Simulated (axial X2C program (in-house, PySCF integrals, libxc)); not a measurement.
# TsH⁻: from the spin-free to the two-component result

Computed with an axial X2C code built on PySCF integrals. Spin-free means the one-electron spin-free X2C Hamiltonian; two-component (2c) means X2C with spin–orbit coupling and atomic mean-field two-electron Coulomb terms, the Gaunt term switched off, so the difference of the two also holds small scalar two-electron terms. Basis: Ts dyall-av2z [13s15p11d6f], H dyall-av2z [6s2p] (cores contracted in-house); Gaussian nuclei, density fitting, unrestricted open shells. Masses: Ts 294 u (mass number), H 1.008 u.

Spin-free state: M_S = 1/2, Λ = 0 (beyond evenly filled blocks: σα); fragments Ts- + H.

```
 level  Re (Å)  ωe (cm⁻¹)  μ (D)
  PBE0   2.208      715.3  -1.67
r2SCAN   2.266      678.2  -1.64
 B3LYP   2.273      646.0  -1.93
```

Dipoles are positive if H is the positive end and refer to the centre of mass.

Two-component determinant lowest at the distance of the search:

Ω = 1/2 (⟨Sz⟩ = 0.39, ⟨Lz⟩ = 0.11 at PBE0); fragments Ts- + H.

| level | Re (Å) | ωe (cm⁻¹) | μ (D) |
| --- | --- | --- | --- |
| PBE0 | 2.277 | 815.0 | -1.79 |
| r2SCAN | 2.305 | 779.7 | -1.62 |
| B3LYP | 2.333 | 748.0 | -2.27 |

(1) From the two tables, how do the constants change at the PBE0 level (2c against spin-free)?

Occupations by symmetry block were frozen at the best pattern of an incomplete PBE0 search. De is not given where an atomic determinant may have missed its ground term or J level, or where the truncated virtual space spoils (T). Density functionals use the spin component along the axis (collinear). The highest occupied level of some functionals is positive through self-interaction error; at Hartree–Fock it is bound.

## Answers

(1) At the PBE0 level Re rises by 0.069 Å and ωe increases by 99.7 cm⁻¹.

Cost: 6 timed runs behind this (inputs of 2 atoms) took 7.1 to 11 s of wall time each (median 8.4 s), on one thread of Arm Neoverse N1. The hosts were shared with other jobs.
